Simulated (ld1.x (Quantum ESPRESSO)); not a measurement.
## Cutoff test, copper (Cu), TM

ld1.x (Quantum ESPRESSO) 7.5 input, shortened:

```
&input
   title='Cu', zed=29., rel=1, dft='PBE', iswitch=3,
   config='[Ar] 3d10 4s1 4p0'
 /
 &inputp
   pseudotype=2, tm=.true., lloc=-2, rcloc=0.80,
   nlcc=.false.
 /
3
4S  1  0   1.00   0.00  1.60  1.60  0.0
3P  2  1   6.00   0.00  0.90  0.90  0.0
3D  3  2  10.00   0.00  1.00  1.00  0.0
 &test
   configts(1)='3p6 3d10 4s1 4p0'
 /
```

The pseudo-atom Hamiltonian at the reference potential is diagonalised in spherical Bessel functions j_l(qr) that vanish at 20 bohr, with q² up to the cutoff. All-electron valence levels (Ry): 4s -0.3388, 3p -5.3024, 4p -0.0512, 3d -0.3703.

How do the lowest levels (Ry) of each channel move with the cutoff, and are there ghosts?

```csv
cutoff (Ry),s #1,s #2,s #3,p #1,p #2,d #1,d #2,f #1,Σ f·Δε (mRy)
8,-0.3371,0.0086,0.1074,-1.1616,0.0048,0.0630,0.1517,0.1122,29179.4
15,-1.3158,-0.2991,0.0102,-2.5956,-0.0142,0.0629,0.1512,0.1122,20612.8
25,-4.8118,-0.3357,0.0084,-3.9587,-0.0307,0.0628,0.1505,0.1122,12396.4
35,-6.1341,-0.3378,0.0083,-4.7341,-0.0413,0.0627,0.1499,0.1122,7741.1
50,-6.5484,-0.3383,0.0082,-5.1603,-0.0484,0.0625,0.1484,0.1122,5181.7
70,-6.6011,-0.3386,0.0081,-5.2873,-0.0510,0.0620,0.1441,0.1122,4413.9
100,-6.6102,-0.3387,0.0081,-5.2992,-0.0513,0.0240,0.0714,0.1122,3962.0
140,-6.6120,-0.3388,0.0081,-5.3011,-0.0513,-0.2868,0.0644,0.1122,843.0
180,-6.6131,-0.3388,0.0081,-5.3024,-0.0514,-0.3618,0.0642,0.1122,85.2
260,-6.6131,-0.3388,0.0081,-5.3025,-0.0514,-0.3700,0.0641,0.1122,2.2
400,-6.6131,-0.3388,0.0081,-5.3025,-0.0514,-0.3702,0.0641,0.1122,0.0
```

Result: ghost state, extra bound levels that the all-electron valence spectrum of the same l lacks: s at -90.0 eV (a true bound ghost makes a file unfit for plane-wave use); 10 mRy is reached at 230 Ry and 1 mRy at over 300 Ry.

Timing: the run behind this needed 3.1 s of wall time on one thread (processor not recorded).
